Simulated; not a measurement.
Total energies of trans-[Co(NH3)2(acac)2]+ (C10H20CoN2O4⁺) from the program at PBE0-D4/def2-TZVP, gas phase (1 Eh = 27.2114 eV = 2625.5 kJ/mol). The reference geometry is relaxed at r2SCAN-D4/def2-SVP.

Cartesian coordinates in Å:
```
Co 0.001 0.000 0.001
N -1.152 0.526 -1.478
H -0.887 0.069 -2.355
H -1.100 1.538 -1.623
H -2.123 0.274 -1.273
N 1.153 -0.527 1.479
H 0.893 -0.064 2.355
H 2.125 -0.283 1.271
H 1.094 -1.538 1.628
O -1.513 -0.286 1.085
C -1.919 0.506 2.006
C -3.074 -0.008 2.813
C -1.370 1.774 2.273
C -0.381 2.376 1.474
C 0.048 3.791 1.731
O 0.209 1.808 0.489
H -3.401 0.707 3.579
H -3.916 -0.237 2.141
H -2.791 -0.960 3.292
H -1.798 2.358 3.089
H -0.486 4.243 2.575
H -0.120 4.393 0.824
H 1.133 3.815 1.924
O 1.515 0.285 -1.084
C 1.919 -0.506 -2.006
C 3.076 0.007 -2.812
C 1.367 -1.772 -2.276
C 0.381 -2.376 -1.474
C -0.051 -3.789 -1.734
O -0.207 -1.808 -0.488
H 3.383 -0.694 -3.597
H 2.807 0.976 -3.263
H 3.928 0.202 -2.141
H 1.793 -2.355 -3.093
H 0.477 -4.238 -2.584
H -1.137 -3.813 -1.917
H 0.126 -4.395 -0.831
```

```json
{"state": "charge 1 singlet", "geometry": "reference", "energy (Eh)": "-2185.43451"}
{"state": "charge 2 doublet", "geometry": "reference", "energy (Eh)": "-2185.01496"}
{"state": "charge 2 doublet", "geometry": "relaxed at r2SCAN-D4/def2-SVP", "energy (Eh)": "-2185.01679"}
{"state": "charge 0 doublet", "geometry": "reference", "energy (Eh)": "-2185.59510"}
{"state": "charge 1 triplet", "geometry": "relaxed at r2SCAN-D4/def2-SVP", "energy (Eh)": "-2185.40392"}
{"state": "charge 1 quintet", "geometry": "relaxed at r2SCAN-D4/def2-SVP", "energy (Eh)": "-2185.40479"}
```

Single mean-field runs in def2-TZVP are fitted with def2-universal-jkfit.

Problem. Work out the vertical ionisation energy to the doublet.

Solution. E(charge 2 doublet) − E(charge 1 singlet) = -2185.01496 − (-2185.43451) = 0.41955 Eh = 11.42 eV. For comparison, −ε of the highest occupied level is 9.99 eV at this level, 1.43 eV less.

Problem. Work out the vertical electron affinity, to the doublet.

Solution. E(charge 1 singlet) − E(charge 0 doublet) = -2185.43451 − (-2185.59510) = 0.16059 Eh = 4.37 eV.

Problem. Give the fundamental gap IE − EA, the Mulliken electronegativity (IE + EA)/2 and the hardness (IE − EA)/2.

Solution. From the values in Eh: IE − EA = 0.41955 − 0.16059 = 0.25896 Eh = 7.05 eV; (IE + EA)/2 = 7.89 eV; (IE − EA)/2 = 3.52 eV. The HOMO–LUMO gap of the same run is 4.95 eV, 2.10 eV smaller than the fundamental gap.

Problem. How much does the charge 2 doublet relax, and what is the adiabatic ionisation energy?

Solution. Relaxation: -2185.01496 − (-2185.01679) = 0.00183 Eh = 0.05 eV. Adiabatic ionisation energy: 0.41772 Eh = 11.37 eV, without zero-point energy. 

Problem. Which of the charge 1 states is lowest, and how far above it are the others?

Solution. The singlet. triplet: -2185.40392 − (-2185.43451) = 0.03059 Eh = 80.3 kJ/mol; quintet: -2185.40479 − (-2185.43451) = 0.02972 Eh = 78.0 kJ/mol.

The restricted singlet is unstable towards broken spin symmetry in Hartree–Fock (as tested in another run); at PBE0-D4/def2-TZVP this wasn't settled. At PBE0-D4/def2-TZVP the charge 0 doublet is spin-contaminated (final ⟨S²⟩ up to 0.83, 0.75 for a pure state).

Time and hardware: 6 timed runs behind this (PBE0-D4/def2-TZVP single point; inputs of 37 atoms) took 5.5 to 24 s of wall time each (median 12 s), on one NVIDIA H100 GPU, with 2 threads of AMD EPYC 7R13. Launch command: `dft run in.yaml --threads 2 --pin off --events-out ev --progress --plain --max-ram 22528MiB --backend cuda --devices 0, --max-vram 18GiB`. The hosts and some GPUs were shared, so the times are rough. The program was a development build.
